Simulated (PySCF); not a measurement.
**Assignment exercise: C₆H₉OP**

Atom-mapped SMILES (the numbers label the heavy atoms): `[CH:1]#[C:2][P@@H:3](=[O:4])[CH:5]1[CH2:6][CH2:7][CH2:8]1`; H(Xn) means a hydrogen on atom n. Ha(C6), Ha(C7), Ha(C8) are cis to P3 on the ring; Hb(C6), Hb(C7), Hb(C8) are trans to P3 on the ring.

How the numbers were obtained: structure optimised with GFN2-xTB, shielding tensors at PBE0/pcSseg-1 (GIAO), in PySCF 2.14.0 with density-fitted response routines (gas phase, non-relativistic Hamiltonian, one computed conformer).

Referencing at the same level of theory: ¹³C (σ = 186.93 ppm) and ¹H (σ = 31.72 ppm) vs TMS.

Problem. Assign these signals to the numbered atoms. ¹³C{¹H} NMR (computed): δ 97.2 (CH), 83.7 (C), 36.2 (CH), 21.9 (CH2), 19.5 (CH2), 19.3 (CH2).

Solution. 
| δ (ppm) | atoms | environment | reason |
| --- | --- | --- | --- |
| 97.2 | C1 | terminal alkyne carbon | sp carbons lie upfield of alkene carbons because the cylindrical π system leaves one tensor component strongly shielded |
| 83.7 | C2 | alkyne carbon | the triple bond shields along its axis, which puts it between sp3 and sp2 carbons |
| 36.2 | C5 | sp3 CH bonded to P | – |
| 21.9 | C8 | sp3 CH2 in a ring | aliphatic region, no heteroatom directly attached |
| 19.5 | C6 | sp3 CH2 in a ring | – |
| 19.3 | C7 | sp3 CH2 in a ring | – |

C6 and C7 lie closer than the usual error of such a calculation, so a measured spectrum could show them in the other order.

Problem. Assign these signals to the numbered atoms. ¹H NMR (300 MHz, computed): δ 7.33 (m, 1H), 2.63 (m, 1H), 2.57 (m, 1H), 2.34 (m, 1H), 2.32 (m, 1H), 2.24 (m, 1H), 2.05 (m, 1H), 2.01 (m, 1H), 1.67 (m, 1H).

Solution. 
7.33 → H(P3), hydrogen on a phosphorus bonded to 2 C, O
2.63 → Hb(C8), hydrogen on an sp3 CH2 in a ring
2.57 → H(C5), hydrogen on an sp3 CH bonded to P
2.34 → Hb(C6), hydrogen on an sp3 CH2 in a ring
2.32 → Ha(C8), hydrogen on an sp3 CH2 in a ring
2.24 → H(C1), hydrogen on a terminal alkyne carbon: it lies on the axis of the triple bond, in its shielding cone
2.05 → Hb(C7), hydrogen on an sp3 CH2 in a ring
2.01 → Ha(C7), hydrogen on an sp3 CH2 in a ring
1.67 → Ha(C6), hydrogen on an sp3 CH2 in a ring

Hb(C8) and H(C5); Hb(C6) and Ha(C8); Ha(C8) and H(C1); Hb(C7) and Ha(C7) lie closer than the usual error of such a calculation, so a measured spectrum could show them in the other order.

Splittings by ³¹P in the carbon and heteronuclear signals aren't shown, as no couplings were computed. Shifts are as computed. Against solution values, carbons near 30 ppm lie about +3 ppm off and those near 130 ppm about +5 ppm. Of 1211 compounds with measured shifts, 218 miss one by over three times the rms of a fit or turn the order of signals round; such compounds aren't used in these exercises. No couplings were computed; multiplicities are counted from neighbouring protons, with m where these are inequivalent, close in shift, in a saturated or five-membered ring or joined by F or P, and br s for small geminal =CH2 splittings.

Time and hardware: the PBE0/pcSseg-1 NMR shielding run behind this (17 atoms in its input) took 26 s (wall time) on one thread of Arm Neoverse V2, with a peak memory of 0.78 GiB. The host was shared, so the time is rough.
